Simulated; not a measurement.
Values are calculated unless marked as measured or tabulated.
Species: Hf4+. Configuration: [Kr] 4d10 4f14 5s1.5 5p6 6p0.5 (fractional occupations, a model configuration).

Level of theory: Dirac Kohn-Sham, LDA (Slater exchange, VWN5 correlation), spin-unpolarised, spherical densities, finite nucleus; open shells are shared between the two j in proportion to 2j + 1; Fermi nuclear charge, rms radius 5.347 fm (a radial shooting solver on a logarithmic mesh with Libxc functionals).

Energy parts (eV):
part                       energy
total                  -410408.62
kinetic                 458777.91
electron-nucleus      -1019043.81
Hartree                 157997.31
exchange-correlation     -8140.02

Orbitals (lengths in bohr, moments of r in powers of bohr; r(max) is where P^2 peaks):
1s1/2: occ. 2; eigenvalue (eV) -65169.08; r(max) 0.01191; <r^2> 0.0004959
2s1/2: occ. 2; eigenvalue (eV) -11178.44; r(max) 0.06831; <r^2> 0.007593
2p1/2: occ. 2; eigenvalue (eV) -10684.38; r(max) 0.05092; <r^2> 0.005436
2p3/2: occ. 4; eigenvalue (eV) -9493.875; r(max) 0.05755; <r^2> 0.006642
3s1/2: occ. 2; eigenvalue (eV) -2581.775; r(max) 0.1926; <r^2> 0.04977
3p1/2: occ. 2; eigenvalue (eV) -2361.678; r(max) 0.1804; <r^2> 0.04576
3p3/2: occ. 4; eigenvalue (eV) -2106.609; r(max) 0.1942; <r^2> 0.05243
3d3/2: occ. 4; eigenvalue (eV) -1731.797; r(max) 0.1523; <r^2> 0.04082
3d5/2: occ. 6; eigenvalue (eV) -1676.105; r(max) 0.1561; <r^2> 0.04266
4s1/2: occ. 2; eigenvalue (eV) -556.2289; r(max) 0.4380; <r^2> 0.2482
4p1/2: occ. 2; eigenvalue (eV) -465.9849; r(max) 0.4383; <r^2> 0.2570
4p3/2: occ. 4; eigenvalue (eV) -407.4281; r(max) 0.4675; <r^2> 0.2939
4d3/2: occ. 4; eigenvalue (eV) -258.5954; r(max) 0.4659; <r^2> 0.3248
4d5/2: occ. 6; eigenvalue (eV) -247.8716; r(max) 0.4753; <r^2> 0.3390
5s1/2: occ. 1.5; eigenvalue (eV) -112.1416; r(max) 1.011; <r^2> 1.402
5p1/2: occ. 2; eigenvalue (eV) -85.8009; r(max) 1.087; <r^2> 1.700
5p3/2: occ. 4; eigenvalue (eV) -77.3192; r(max) 1.169; <r^2> 1.964
4f5/2: occ. 6; eigenvalue (eV) -63.8823; r(max) 0.4511; <r^2> 0.5523
4f7/2: occ. 8; eigenvalue (eV) -62.1142; r(max) 0.4564; <r^2> 0.5717
6p1/2: occ. 0.166667; eigenvalue (eV) -30.3489; r(max) 2.700; <r^2> 9.319
6p3/2: occ. 0.333333; eigenvalue (eV) -28.6860; r(max) 2.867; <r^2> 10.34

The highest occupied level is 6p3/2 at -28.686 eV. The electron density at the nucleus is 1.203e+06 e/bohr^3.

The calculation behind this needed 0.16 s of wall time on one thread of Intel Xeon Platinum 8559C. The host was shared with other jobs, which can slow a run.
